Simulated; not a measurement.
Reactions of ClK (`[Cl][K]`).

Gas-phase electronic energies from the program, PBE0-D4/def2-TZVP geometries. CBS: MP2 limit from def2 TZ/QZ plus the TZ coupled-cluster correction, frozen cores. This one scheme is used for every species, atoms too. DFT in def2-TZVPP. No spin–orbit coupling; open shells (•) take unrestricted orbitals. Spin–orbit coupling would lower the free atoms: a little for Cl. For Br, K outer-core shells are correlated without core-valence functions, so the limit isn't a true one: a few kJ/mol of doubt a bond, and 10 to 20 or more in all where bonds break to atoms. Scalar relativity is left out up to krypton. Each species was taken in one conformer, which may not be the lowest.

```csv
reaction,ωB97X-V (eV),revPBE-D4 (eV),B2PLYP (eV),CCSD(T)/CBS(def2) (eV)
`[Cl][K]` + NH₃ → `[NH2][K]` + HCl,2.54,2.37,2.49,2.47
`[Cl][K]` + H–F → `[F][K]` + HCl,0.79,0.68,0.78,0.82
`[Cl][K]` + dimethylamine → `C[N](C)[K]` + HCl,2.57,2.27,2.50,2.49
`[Cl][K]` + HBr → `[K][Br]` + HCl,-0.26,-0.22,-0.26,-0.21
`[Cl][K]` + H₂S → `[SH][K]` + HCl,0.95,0.84,0.92,0.90
`[Cl][K]` + `C[N](C)[Zn][Br]` → `C[N](C)[K]` + `[Cl][Zn][Br]`,1.25,1.07,1.21,1.18
`[Cl][K]` → Cl• + K•,4.41,4.16,4.16,4.44
`[Cl][K]` + H₂ → `[KH]` + HCl,2.60,2.41,2.61,2.68
```

Largest T1 diagnostic: 0.017, for `[KH]`.

Wall times of runs on species here: PBE0-D4/def2-TZVP vibrational analysis (16 runs), 0.15 s to 6.3 min each. They ran on 2 to 4 threads of AMD EPYC 7R13 or Arm Neoverse V2 (where recorded), plus one NVIDIA H100 GPU for one of the runs. Some shared hosts and GPUs; development build.
